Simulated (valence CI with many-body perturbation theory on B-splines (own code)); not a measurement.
# Es67+: calculated level list

Level of theory: configuration interaction combined with many-body perturbation theory (CI+MBPT): four valence electrons over a frozen Dirac-Fock core [Ar] 3d10, a basis of 9 s, 9 p, 8 d, 6 f, 3 g, 1 h functions for each j, with the one-electron correlation potential Σ1, the two-electron term Σ2, the three-electron term Σ3, Breit, model QED; selected CI, second order for the rest, scaled by the run's own slope (own B-spline code, finite nucleus).

The last digits are not significant, and no measured levels were compared; by estimate large intervals hold to a few tenths of a per cent, small ones and those within an open d or f shell to about a per cent.

Levels 1 to 37 of 37, with energies above the lowest level, (4s^2 4p1/2^2) J=0. "Leading %" is the weight of the configuration and term that name the level; weights of strongly mixed levels are sums over their largest components and can fall short, so below about 35 % the name and the second component can differ from the true leading terms, or belong to a minority configuration. In the jj column 3d3/2^4 stands for four electrons in 3d with j = 3/2. Lifetimes count E1, E2, E3, M1 and M2 decay at the calculated energies, and are blank where another channel may lead or the interval is too uncertain; long ones can be off by a factor of two.

| No. | Configuration | Term | J | E (× 10³ cm⁻¹) | Leading % | Lifetime | Leading jj | Second component |
| --- | --- | --- | --- | --- | --- | --- | --- | --- |
| 1 | 4s²4p² | ³P | 0 | 0.00 | 68 |  | 4s^2 4p1/2^2 (100 %) | 32 % 4s²4p² ¹S |
| 2 | 4s²4p² | ³P | 1 | 3717.5 | 100 | 1.75 ns | 4s^2 4p1/2 4p3/2 (100 %) |  |
| 3 | 4s²4p² | ¹D | 2 | 3767.8 | 66 | 12.9 ns | 4s^2 4p1/2 4p3/2 (100 %) | 34 % 4s²4p² ³P |
| 4 | 4s4p³ | ³P° | 2 | 5082.3 | 48 | 14.9 ps | 4s 4p1/2^2 4p3/2 (99 %) | 25 % 4s4p³ ⁵S° |
| 5 | 4s4p³ | ³D° | 1 | 5255.2 | 30 | 211 fs | 4s 4p1/2^2 4p3/2 (94 %) | 29 % 4s4p³ ¹P° |
| 6 | 4s²4p4d | ³F° | 2 | 5686.9 | 75 | 19.7 ps | 4s^2 4p1/2 4d3/2 (100 %) | 20 % 4s²4p4d ¹D° |
| 7 | 4s²4p4d | ³D° | 1 | 5925.3 | 48 | 61.1 fs | 4s^2 4p1/2 4d3/2 (94 %) | 30 % 4s²4p4d ¹P° |
| 8 | 4s²4p4d | ³P° | 2 | 6553.3 | 47 | 769 fs | 4s^2 4p1/2 4d5/2 (99 %) | 34 % 4s²4p4d ³D° |
| 9 | 4s²4p4d | ³F° | 3 | 6567.8 | 48 | 982 fs | 4s^2 4p1/2 4d5/2 (99 %) | 29 % 4s²4p4d ¹F° |
| 10 | 4s4p²4d | ³D | 1 | 7067.1 | 47 | 6.79 ps | 4s 4p1/2^2 4d3/2 (100 %) | 35 % 4s4p²4d ⁵F |
| 11 | 4s4p²4d | ³D | 2 | 7117.4 | 30 | 6.74 ps | 4s 4p1/2^2 4d3/2 (99 %) | 16 % 4s4p²4d ⁵F |
| 12 | 4s²4p² | ³P | 2 | 7525.7 | 65 | 379 ps | 4s^2 4p3/2^2 (99 %) | 34 % 4s²4p² ¹D |
| 13 | 4s²4p² | ¹S | 0 | 7637.4 | 67 | 397 ps | 4s^2 4p3/2^2 (99 %) | 32 % 4s²4p² ³P |
| 14 | 4s4p²4d | ³D | 3 | 7900.6 | 37 | 952 fs | 4s 4p1/2^2 4d5/2 (98 %) | 17 % 4s4p²4d ⁵D |
| 15 | 4s4p²4d | ³F | 2 | 7999.9 | 26 | 881 fs | 4s 4p1/2^2 4d5/2 (98 %) | 22 % 4s4p²4d ¹D |
| 16 | 4s²4p4f | ³G | 3 | 8655.5 | 73 | 1.20 ps | 4s^2 4p1/2 4f5/2 (99 %) | 19 % 4s²4p4f ¹F |
| 17 | 4s²4p4f | ³F | 2 | 8735.4 | 46 | 1.24 ps | 4s^2 4p1/2 4f5/2 (99 %) | 31 % 4s²4p4f ¹D |
| 18 | 4s4p³ | ³D° | 2 | 8738.0 | 49 | 511 fs | 4s 4p1/2 4p3/2^2 (98 %) | 48 % 4s4p³ ⁵S° |
| 19 | 4s4p³ | ³D° | 3 | 8851.8 | 98 | 620 fs | 4s 4p1/2 4p3/2^2 (98 %) |  |
| 20 | 4s4p³ | ³P° | 0 | 8918.8 | 95 | 284 fs | 4s 4p1/2 4p3/2^2 (95 %) | 5 % 4s²4p4d ³P° |
| 21 | 4s²4p4f | ³D | 3 | 8936.5 | 52 | 1.73 ps | 4s^2 4p1/2 4f7/2 (98 %) | 30 % 4s²4p4f ³F |
| 22 | 4s²4p4f | ³G | 4 | 8940.5 | 42 | 2.24 ps | 4s^2 4p1/2 4f7/2 (99 %) | 31 % 4s²4p4f ¹G |
| 23 | 4s4p³ | ³P° | 1 | 9018.8 | 40 | 162 fs | 4s 4p1/2 4p3/2^2 (95 %) | 20 % 4s4p³ ³S° |
| 24 | 4s4p³ | ¹D° | 2 | 9029.9 | 70 | 120 fs | 4s 4p1/2 4p3/2^2 (92 %) | 14 % 4s4p³ ³D° |
| 25 | 4s4p³ | ³S° | 1 | 9049.8 | 33 | 94.2 fs | 4s 4p1/2 4p3/2^2 (99 %) | 26 % 4s4p³ ³P° |
| 26 | 4s²4p4d | ³D° | 2 | 9606.0 | 49 | 68.9 fs | 4s^2 4p3/2 4d3/2 (91 %) | 20 % 4s²4p4d ¹D° |
| 27 | 4s²4p4d | ³F° | 3 | 9622.3 | 49 | 104 fs | 4s^2 4p3/2 4d3/2 (98 %) | 37 % 4s²4p4d ¹F° |
| 28 | 4s²4p4d | ³P° | 0 | 9629.2 | 95 | 86.0 fs | 4s^2 4p3/2 4d3/2 (95 %) | 5 % 4s4p³ ³P° |
| 29 | 4s²4p4d | ³P° | 1 | 9630.1 | 54 | 81.4 fs | 4s^2 4p3/2 4d3/2 (95 %) | 37 % 4s²4p4d ³D° |
| 30 | 4s4p²4f | ³F° | 2 | 10045 | 45 | 882 fs | 4s 4p1/2^2 4f5/2 (99 %) | 32 % 4s4p²4f ⁵G° |
| 31 | 4s4p²4f | ³F° | 3 | 10063 | 30 | 1.10 ps | 4s 4p1/2^2 4f5/2 (98 %) | 14 % 4s4p²4f ³G° |
| 32 | 4s²4p4d | ³F° | 4 | 10222 | 99 | 1.29 ns | 4s^2 4p3/2 4d5/2 (99 %) |  |
| 33 | 4s²4p4d | ³P° | 2 | 10292 | 43 | 1.25 ps | 4s^2 4p3/2 4d5/2 (98 %) | 43 % 4s²4p4d ¹D° |
| 34 | 4s4p²4f | ³F° | 4 | 10299 | 39 | 1.96 ps | 4s 4p1/2^2 4f7/2 (99 %) | 18 % 4s4p²4f ⁵D° |
| 35 | 4s4p²4f | ³F° | 3 | 10345 | 25 | 1.72 ps | 4s 4p1/2^2 4f7/2 (98 %) | 24 % 4s4p²4f ³G° |
| 36 | 4p⁴ | ³P | 2 | 10383 | 58 | 147 fs | 4p1/2^2 4p3/2^2 (87 %) | 28 % 4p⁴ ¹D |
| 37 | 4s²4p4d | ³D° | 3 | 10430 | 64 | 433 fs | 4s^2 4p3/2 4d5/2 (97 %) | 33 % 4s²4p4d ¹F° |

The ionisation energy to 4s²4p ²P°1/2 of the next ion comes out as 5258.7 eV (NIST: 5260 ± 40 eV (theoretical)). All 37 levels together are meant to be complete up to 10465 × 10³ cm⁻¹.

Timing: the calculation behind this took 72 s on one thread of Arm Neoverse N1. The host was shared with other jobs, which can slow a run.
